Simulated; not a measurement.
The numbers below are computed, except where a source is named.
Fl, configuration [Rn] 5f14 6d10 7s2 7p2 (a chosen configuration; the ground configuration is not known). Level of theory: Dirac Kohn-Sham, PBEsol, spin-unpolarised, spherical densities, finite nucleus; open shells are shared between the two j in proportion to 2j + 1; Fermi nuclear charge, rms radius 6.1 fm (estimated from 0.836 A^(1/3) + 0.57 fm) (a radial shooting solver on a logarithmic mesh with Libxc functionals).

X-ray form factor f0, the Fourier transform of the density (f0(0) = 114):

sin(theta)/lambda (1/angstrom)  f0 (electrons)
0.05                                   112.366
0.1                                    108.339
0.15                                   103.215
0.2                                     97.744
0.25                                    92.334
0.3                                     87.203
0.4                                     78.068
0.5                                     70.369
0.6                                     63.837
0.8                                     53.428
1                                       45.696
1.25                                    38.690
1.5                                     33.535
2                                       25.765

Time and hardware: the calculation behind this took 0.23 s of wall time on one thread of Arm Neoverse V2. The host was shared with other jobs, which can slow a run.
